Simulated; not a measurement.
Reactions of C₂H₈ClNOSn, SMILES `C[NH][SnH]([Cl])[O]C`.

Program: an electronic-structure code. Geometries: PBE0-D4/def2-TZVP. ΔE: electronic, gas phase. CCSD(T)/CBS is the MP2 limit (def2-TZVPP, def2-QZVPP) plus CCSD(T) − MP2 in def2-TZVPP, frozen cores. This one scheme is used for every species. DFT in def2-TZVPP. def2 core potentials past Kr. For Ga, Sn, Zr outer-core shells are correlated without core-valence functions, which leaves a few kJ/mol of doubt a bond. Scalar relativity is left out up to krypton. Each species was taken in one conformer, which may not be the lowest. Close contacts that the SMILES don't draw, and that count in the energies: Cl···B 2.22 Å in `B[SiH2]CCl`.

```csv
reaction,ωB97M-V (eV)
`C[NH][SnH]([Cl])[O]C` + `COCF` → `C[O][SnH]([Cl])[O]C` + `CNCF`,-0.38
`C[NH][SnH]([Cl])[O]C` + `B[SiH2]CCl` → `[BH2][SnH]([Cl])[O]C` + `CN[SiH2]CCl`,-0.73
`C[NH][SnH]([Cl])[O]C` + `CC(F)Cl` → `C[O][SnH]([Cl])[Cl]` + `CNC(C)F`,-1.34
`C[NH][SnH]([Cl])[O]C` + `[F][Ga]([Cl])[Cl]` → `C[O][SnH]([F])[Cl]` + `C[NH][Ga]([Cl])[Cl]`,-0.32
`C[NH][SnH]([Cl])[O]C` + `NCO[SiH3]` → `C[O][SnH]([Cl])[O][SiH3]` + `CNCN`,-0.57
`C[NH][SnH]([Cl])[O]C` + `[OH][Zr]([OH])([SH])[Cl]` → `C[NH][SnH]([Cl])[Cl]` + `C[O][Zr]([OH])([OH])[SH]`,-0.45
`C[NH][SnH]([Cl])[O]C` + `C[Si]1(F)CS1` → `C[NH][SnH]([F])[O]C` + `C[Si]1(Cl)CS1`,0.73
`C[NH][SnH]([Cl])[O]C` + `OBF` → `C[O][SnH]([OH])[Cl]` + `CNBF`,-0.17
```

Q: Give the CCSD(T)/CBS values in the same order. (Estimate.)

A: Computed: -0.38, -0.69, -1.28, -0.36, -0.60, -0.42, 0.74, -0.15 eV.

Largest T1 diagnostic: 0.017, for `[OH][Zr]([OH])([SH])[Cl]`.

Wall times of runs on species here (4 to 14 atoms): PBE0-D4/def2-TZVPP single point (25 runs), 1.4 to 12 s each on 2 to 4 threads, plus one NVIDIA H100 GPU for 4 of the runs; PBE0-D4/def2-TZVP vibrational analysis (14 runs), 30 s to 3.4 min each on 2 to 4 threads, plus one NVIDIA H100 GPU for one of the runs. They ran on various AMD EPYC and Arm Neoverse processors (where recorded). Some hosts and some GPUs were shared, so the times are rough. The program was a development build.
